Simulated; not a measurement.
The numbers below are computed, except where a source is named.
Question: These are the eigenvalues of the occupied orbitals of an atom or ion with whole-number occupations (eV). Level of theory: Dirac Kohn-Sham, Slater X-alpha with alpha = 0.667, spin-unpolarised, spherical densities, finite nucleus; Fermi nuclear charge, rms radius of each element as measured or else 0.836 A^(1/3) + 0.57 fm (a radial shooting solver on a logarithmic mesh with Libxc functionals).

1s1/2: -98308.52
2s1/2: -17910.65
2p1/2: -17248.61
2p3/2: -14501.08
3s1/2: -4413.077
3p1/2: -4109.579
3p3/2: -3488.319
3d3/2: -2989.853
3d5/2: -2859.662
4s1/2: -1072.727
4p1/2: -938.5507
4p3/2: -782.1394
4d3/2: -563.5118
4d5/2: -534.3629
4f5/2: -248.6525
4f7/2: -241.6084
5s1/2: -229.4522
5p1/2: -180.5912
5p3/2: -147.6135
5d3/2: -77.3534
5d5/2: -72.8791
6s1/2: -49.0510
6p1/2: -36.5440
6p3/2: -31.7841

Which element is it, and in what charge state? The configuration may be excited. Open shells, if any, fill j = l - 1/2 first.

Answer: Z = 86, radon, charge +3: Rn3+ in [Hg] 6p3. The list shows which subshells hold electrons but not how many an open one holds; the 1s level, -3612.8 hartree, gives Z - s = 85.0 by -(Z - s)^2/2, which with screening and relativity narrows Z to a few neighbours, and the depths of the outer levels then fix element, charge and occupations together.

Cost: the run behind this took 0.21 s (wall time) on one thread (processor not recorded).
